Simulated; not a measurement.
## Strength of the C–Ga bond: C2H2ClGa → GaHCl + C2H

Species: C2H2ClGa `C#[C][GaH][Cl]`, singlet; GaHCl `[Cl][GaH]`, doublet; C2H `[C]#C`, doublet. 

Shapes, held fixed at every level: PBE0-D4/def2-TZVP. Programs: an electronic-structure code. The zero-point and thermal change to 298 K, harmonic and unscaled (PBE0-D4/def2-TZVP), is -11.3 kJ/mol.

```csv
level,kind,ΔH(298 K) (kJ/mol),core time (sum over the molecules)
HF/def2-TZVPP,Hartree–Fock,+360.7,–
SPW92/def2-TZVPP,LDA,+524.2,6.5 s
r2SCAN-D4/def2-TZVPP,meta-GGA,+463.3,19 s
B3LYP-D4/def2-TZVPP,global hybrid,+471.1,17 s
PBE0-D4/def2-TZVPP,global hybrid,+476.6,12 s
r2SCAN0-D4/def2-TZVPP,global hybrid,+462.9,21 s
wB97M-V/def2-TZVPP,range-separated hybrid,+491.1,44 s
B2PLYP/def2-TZVPP,double hybrid,+481.1,15 s
```

B2PLYP/def2-TZVPP gives ΔH(298 K) = +481.1 kJ/mol; the levels span +360.7 to +524.2. The median of the levels is +473.8. Hartree–Fock misses the correlation of the pair that is broken and comes out low. No measured value is set beside it here. Spin contamination: C2H (⟨S²⟩ up to 1.11). Open shells run unrestricted unless RO is named. Relativity is left out for Ga unless named. Correlated rows may include outer-core shells of Ga, which these sets cover unevenly. Core time is wall time times threads, on shared x86 and Arm servers, and rough.

Cost: 27 timed runs behind this (inputs of 3 to 6 atoms) took 0.6 to 32 s of wall time each (median 2.7 s), on 2 to 4 threads (processor not recorded). Among them: PBE0-D4/def2-TZVPP single point (3 runs), 0.75 to 3.1 s each; PBE0-D4/def2-TZVP vibrational analysis (3 runs), 5.5 to 32 s each. This isn't a like-for-like benchmark. The program was a development build.
